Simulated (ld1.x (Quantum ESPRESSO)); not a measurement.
Th (Z = 90): excitation energies, all-electron against TM

* Element: thorium (Th)
* Generator: ld1.x (Quantum ESPRESSO) 7.5
* Type: norm-conserving Troullier–Martins (Kleinman–Bylander form)
* Functional: PBE
* Relativity: scalar-relativistic
* Frozen core: [Xe] 4f14 5d10
* Valence charge: 12
* Reference configuration: 5f0 6s2 6p6 6d3 7s1 7p0
* Partial waves: 6s (bound): rc 2.80 bohr; 6p (bound): rc 2.20 bohr; 6d (bound): rc 3.75 bohr; 5f (bound, empty): rc 0.45 bohr
* Local potential: all-electron potential smoothed inside 2.55 bohr (lloc = -1)
* Core correction: Bessel-smoothed model core inside 0.45 bohr

Occupied shells without a wave of their own: 7s. They enter only through the test configuration that unscreens the potential, and ld1.x also counts them in the model core charge.

Energies are relative to the spin-unpolarised reference configuration 5f0 6s2 6p6 6d3 7s1 7p0; without spin polarisation the order of configurations can differ from experiment. Not all tests gave a result: 2 of 7 tests not solved or not reliable. Left out of the table: 5f1 6s2 6p6 6d2 7s0 7p0 (solver errors, printed error -34.8 eV); 5f1 6s2 6p6 6d1 7s2 7p0 (solver errors, printed error -12.1 eV). The frozen-core shift is the all-electron ΔE with the core orbitals held at their reference shape minus the fully relaxed ΔE.

ld1.x takes every shell without a wave as core, so the model core holds the 7s electrons as well and exchange and correlation see them twice. This cancels in the reference configuration, but the file is broken for other ones, and its errors say nothing about a proper core correction.

```
  valence configuration  charge  ΔE all-electron (eV)  error AE − PS (meV)  frozen-core shift (meV)
5f0 6s2 6p6 6d2 7s2 7p0       0                -1.418                 +463                     -3.7
5f0 6s2 6p6 6d2 7s1 7p0      +1                 5.468                  -40                     -1.8
5f0 6s2 6p6 6d2 7s0 7p0      +2                17.651                -1054                     +1.8
5f0 6s2 6p6 6d1 7s2 7p0      +1                 4.783                 +608                     -5.6
5f0 6s2 6p6 6d1 7s2 7p1       0                 0.854                 +539                     -7.1
```

Levels in the configuration 5f0 6s2 6p6 6d1 7s2 7p1:

| level | all-electron (eV) | pseudo (eV) |
| --- | --- | --- |
| 6s | -48.415 | -47.718 |
| 6p | -25.685 | -25.318 |
| 6d | -4.759 | -4.600 |
| 7s | -5.635 | -6.021 |
| 7p | -2.046 | -1.947 |

A variational frozen-core shift is positive and of second order in the change. This column holds negative values, so the frozen-core run of ld1.x carries numerical noise or an error of first order here, and the column gives no more than the rough size of the effect.

The potential misses its own reference levels by up to 0.5 eV. The 5f radius (0.45 bohr) lies inside the outermost node of the all-electron wave (0.46 bohr), which a nodeless pseudo-wave cannot match soundly.

Run time: the calculation behind this took 28 s of wall time on one thread (processor not recorded).
